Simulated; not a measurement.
A made-up structure of CH$_{3}$S$_{2}$Si (charge +1), singlet:

```xyz
7
angstrom
S -1.4602 -1.6832 -1.1029
C -0.2010 1.8830 -1.0177
Si 0.5330 0.6377 0.3930
S -0.0727 -1.1198 0.3694
H 0.3926 -1.9961 1.2995
H 1.5042 1.1598 1.3710
H -0.7646 1.0581 -1.3718
```

It is relaxed with PBE-D4/def2-SVP and then PBE0-D4/def2-TZVP. Atoms count as bonded within 1.22 times the sum of their covalent radii (H–H: 0.88 Å). The end point is not checked to be a true minimum.

Task: Does its bonding change? (A judgement: the text doesn't fix the answer.)

Result: Computed: Yes. Formed: C2–H5; broken: S4–H5.

Where it ends: The first stage lowers the energy by 3.22 eV in 28 steps. It ends as CH₃S₂Si ([CH2][SiH][S][S]), total charge +1:
```xyz
7
angstrom
S 1.1161 -3.1049 -0.0698
C -0.8129 1.2466 0.0595
Si 0.4999 0.1264 -0.0754
S -0.2959 -1.8400 0.0764
H -1.8314 0.8938 0.1973
H 1.9489 0.2920 -0.2624
H -0.6934 2.3256 0.0149
```

Labels in which every atom is bracketed show which atoms are joined, not bond orders.

For scale, one of the runs: PBE0-D4/def2-TZVP relaxation, 160 basis functions, launched by `dft run in.yaml --threads 2 --pin off --events-out ev --progress --plain --max-ram 4352MiB`. The run took about 2.1 min on 2 CPU threads of an Arm Neoverse V1 (shared host).
